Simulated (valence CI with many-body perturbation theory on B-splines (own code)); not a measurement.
The numbers below are computed, except where a source is named.
**Level structure of Cm14+**

Method: relativistic CI+MBPT: four valence electrons over a frozen Dirac-Fock core [Xe] 4f14 5d10, radial functions for each j: 7 s, 7 p, 7 d, 7 f, 4 g, 2 h, with the one-electron correlation potential Σ1 (screened to all orders), the two-electron term Σ2, the three-electron term Σ3, Breit, model QED; selected single and double excitations, second order for the rest, scaled by the run's own slope (own B-spline code, finite nucleus).

No measured levels were compared; by estimate terms of the open shell hold to a few per cent of their energy, and close levels can change places; configurations with another count of f electrons can be misplaced by thousands of cm⁻¹. Among the levels kept, up to 290 cm⁻¹ of a level comes from second order outside the variational space, and about a tenth of that is noise between levels of different J, which matters for small intervals.

Levels 136 to 180 of 210, with energies above the lowest level, 6s²6p² ³P_0. "Leading %" is the weight of the configuration and term that name the level; weights of strongly mixed levels are sums over their largest components and can fall short. In the jj column 3d3/2^4 stands for four electrons in 3d with j = 3/2.

```tsv
No.	Configuration	Term	J	E (cm⁻¹)	Leading %	Leading jj	g	Second component
136	5f³6s	³H°	4	427420	44	5f5/2 5f7/2^2 6s (46 %)	0.965	29 % 5f³6s ³G°
137	5f³6s	³P°	2	427660	32	5f5/2 5f7/2^2 6s (35 %)	1.206	21 % 5f³6s ¹D°
138	5f³6s	³G°	5	427690	28	5f5/2 5f7/2^2 6s (33 %)	1.090	26 % 5f³6s ³H°
139	5f³6s	³S°	1	428300	48	5f5/2 5f7/2^2 6s (69 %)	1.466	17 % 5f³6s ³D°
140	5f³6s	³F°	3	428730	44	5f5/2 5f7/2^2 6s (53 %)	1.104	13 % 5f6s6p² ³F°
141	5f³6s	⁵D°	4	429120	38	5f5/2 6s 6p1/2 6p3/2 (37 %)	1.316	11 % 5f6s6p² ³G°
142	5f6s6p²	³G°	3	430070	26	5f7/2 6s 6p1/2 6p3/2 (38 %)	1.164	26 % 5f6s6p² ⁵D°
143	5f6s6p²	⁵F°	5	430180	25	5f5/2 6s 6p1/2 6p3/2 (44 %)	1.191	23 % 5f6s6p² ³G°
144	5f³6s	³I°	7	430740	90	5f5/2 5f7/2^2 6s (90 %)	1.132	5 % 5f³6s ³K°
145	5f³6s	³D°	2	430970	34	5f5/2 5f7/2^2 6s (54 %)	1.076	28 % 5f³6s ¹D°
146	5f³6s	³L°	8	431970	64	5f5/2 5f7/2^2 6s (61 %)	1.056	33 % 5f³6s ³K°
147	5f³6s	³G°	4	432090	28	5f5/2 5f7/2^2 6s (41 %)	1.120	18 % 5f6s6p² ³G°
148	5f³6s	³L°	9	432370	100	5f5/2 5f7/2^2 6s (100 %)	1.110	
149	5f³6s	³D°	1	432970	33	5f5/2 5f7/2^2 6s (74 %)	1.021	16 % 5f³6s ¹P°
150	5f6s6p²	⁵D°	0	433820	43	5f5/2 6s 6p1/2 6p3/2 (83 %)		43 % 5f6s6p² ³P°
151	5f³6s	³D°	2	434420	24	5f5/2 6s 6p1/2 6p3/2 (56 %)	1.106	22 % 5f6s6p² ⁵D°
152	5f³6s	³H°	4	434960	20	5f5/2 5f7/2^2 6s (45 %)	1.083	15 % 5f³6s ³G°
153	5f6s6p²	⁵D°	1	435470	33	5f5/2 6s 6p1/2 6p3/2 (72 %)	1.108	23 % 5f6s6p² ³P°
154	5f³6s	³G°	5	435530	35	5f5/2 5f7/2^2 6s (50 %)	1.084	30 % 5f³6s ³H°
155	5f³6s	³H°	6	436550	33	5f5/2 5f7/2^2 6s (54 %)	1.104	29 % 5f³6s ³I°
156	5f³6s	³D°	3	437640	30	5f5/2 5f7/2^2 6s (49 %)	1.233	21 % 5f³6s ⁵D°
157	5f³6s	³G°	5	437880	46	5f5/2 5f7/2^2 6s (54 %)	1.105	40 % 5f³6s ¹H°
158	5f6s6p²	³D°	2	439170	16	5f7/2 6s 6p1/2 6p3/2 (56 %)	1.056	10 % 5f6s6p² ⁵D°
159	5f³6s	¹K°	7	439510	51	5f7/2^3 6s (75 %)	1.013	21 % 5f³6s ³I°
160	5f³6s	³D°	1	439540	50	5f7/2^3 6s (42 %)	0.952	17 % 5f³6s ¹P°
161	5f³6s	³F°	4	441040	48	5f7/2^3 6s (38 %)	1.192	14 % 5f6s6p² ³F°
162	5f³6s	³D°	3	441970	27	5f5/2 5f7/2^2 6s (27 %)	1.105	13 % 5f6s6p² ³G°
163	5f³6s	¹D°	2	442900	46	5f7/2^3 6s (50 %)	1.050	12 % 5f³6s ³D°
164	5f³6s	³F°	4	443070	32	5f7/2^3 6s (57 %)	1.099	31 % 5f³6s ¹G°
165	5f³6s	¹L°	8	443290	91	5f5/2 5f7/2^2 6s (83 %)	1.005	4 % 5f³6s ³K°
166	5f³6s	¹I°	6	443310	47	5f7/2 6s 6p1/2 6p3/2 (41 %)	1.119	22 % 5f6s6p² ³H°
167	5f³6s	³F°	3	443600	29	5f5/2 5f7/2^2 6s (39 %)	1.117	18 % 5f³6s ³D°
168	5f³6s	³F°	2	444990	33	5f5/2 5f7/2^2 6s (47 %)	0.928	33 % 5f³6s ³D°
169	5f³6s	³H°	6	446280	31	5f7/2 6s 6p1/2 6p3/2 (38 %)	1.158	22 % 5f³6s ¹I°
170	5f³6s	³G°	5	446980	43	5f5/2 5f7/2^2 6s (41 %)	1.150	13 % 5f³6s ³H°
171	5f³6s	³D°	1	448580	63	5f7/2^3 6s (46 %)	0.724	29 % 5f³6s ¹P°
172	5f6s6p²	³H°	4	449510	30	5f5/2 6s 6p1/2 6p3/2 (62 %)	0.998	19 % 5f6s6p² ¹G°
173	5f6s6p²	³F°	2	450200	44	5f7/2 6s 6p1/2 6p3/2 (39 %)	0.899	23 % 5f6s6p² ³D°
174	5f³6s	³G°	3	450820	53	5f5/2^2 5f7/2 6s (37 %)	0.929	14 % 5f³6s ³D°
175	5f³6s	¹F°	3	451710	26	5f7/2 6s 6p1/2 6p3/2 (27 %)	1.010	21 % 5f6s6p² ¹F°
176	5f³6s	³G°	4	452040	64	5f5/2 5f7/2^2 6s (57 %)	1.086	10 % 5f³6s ³F°
177	5f³6s	¹H°	5	452480	53	5f7/2^3 6s (62 %)	1.065	29 % 5f³6s ³G°
178	5f³6s	³D°	3	452520	53	5f5/2 5f7/2^2 6s (63 %)	1.151	20 % 5f³6s ³G°
179	5f³6s	³F°	4	454670	20	5f5/2 5f7/2^2 6s (28 %)	1.087	15 % 5f³6s ³G°
180	5f³6s	³G°	5	455470	46	5f5/2 5f7/2^2 6s (35 %)	1.172	19 % 5f6s6p² ³G°
```

Names give the largest LS component (configuration and term), which can be under half, so a name can repeat, a term be missing and a line seem to break the LS rules; names also repeat where a configuration has a term twice.

Where two levels of one J and parity lie close, their mixing, g and order are uncertain.

Cost: the calculation behind this took 4.7 min of wall time on one thread of Intel Xeon at 2.3 GHz. The host was shared with other jobs.
